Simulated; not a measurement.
Cm, 96 electrons, occupied as [Rn] 5f7 6d1 7s2. Calculated with a radial shooting solver on a logarithmic mesh with Libxc functionals: scalar-relativistic Kohn-Sham, PBE, spin-polarised, spherical densities, finite nucleus; open shells are filled with parallel spins first (spin-orbit coupling, left out, can overturn this in heavy ions); Fermi nuclear charge, rms radius 5.8153 fm; hard spherical wall at 7 bohr.

Normalised radial functions P(r) = r R(r), r in bohr:

| r | 7s down |
|---|---|
| 0.002367 | 0.0386 |
| 0.002734 | 0.0407 |
| 0.003182 | 0.0427 |
| 0.003705 | 0.0441 |
| 0.004313 | 0.0449 |
| 0.005021 | 0.0448 |
| 0.005845 | 0.0435 |
| 0.006805 | 0.0409 |
| 0.007859 | 0.0368 |
| 0.009149 | 0.0305 |
| 0.01065 | 0.0221 |
| 0.0124 | 0.0114 |
| 0.01444 | -0.0013 |
| 0.0168 | -0.0157 |
| 0.01956 | -0.0309 |
| 0.02259 | -0.0449 |
| 0.0263 | -0.0573 |
| 0.03062 | -0.0652 |
| 0.03565 | -0.0661 |
| 0.0415 | -0.0578 |
| 0.04831 | -0.0391 |
| 0.05624 | -0.0107 |
| 0.06495 | 0.0223 |
| 0.07562 | 0.0574 |
| 0.08803 | 0.0843 |
| 0.1025 | 0.0933 |
| 0.1193 | 0.0770 |
| 0.1389 | 0.0343 |
| 0.1617 | -0.0266 |
| 0.1867 | -0.0848 |
| 0.2174 | -0.1243 |
| 0.2531 | -0.1212 |
| 0.2946 | -0.0679 |
| 0.343 | 0.0227 |
| 0.3993 | 0.1182 |
| 0.4648 | 0.1777 |
| 0.5368 | 0.1718 |
| 0.6249 | 0.0922 |
| 0.7275 | -0.0398 |
| 0.847 | -0.1777 |
| 0.986 | -0.2702 |
| 1.148 | -0.2816 |
| 1.336 | -0.2025 |
| 1.543 | -0.0590 |
| 1.797 | 0.1321 |
| 2.092 | 0.3243 |
| 2.435 | 0.4828 |
| 2.835 | 0.5849 |
| 3.3 | 0.6202 |
| 3.842 | 0.5867 |
| 4.437 | 0.4965 |
| 5.165 | 0.3557 |
| 6.013 | 0.1881 |
| 7 | 0.0000 |

7s down: eigenvalue -2.823 eV, 6 radial nodes at r = 0.0142, 0.0590, 0.152, 0.331, 0.697, 1.62 bohr, <r> = 3.57 bohr, 90 % of the charge inside 4.99 bohr.

Cost: the calculation behind this took 0.45 s (wall time) on one thread (processor not recorded).
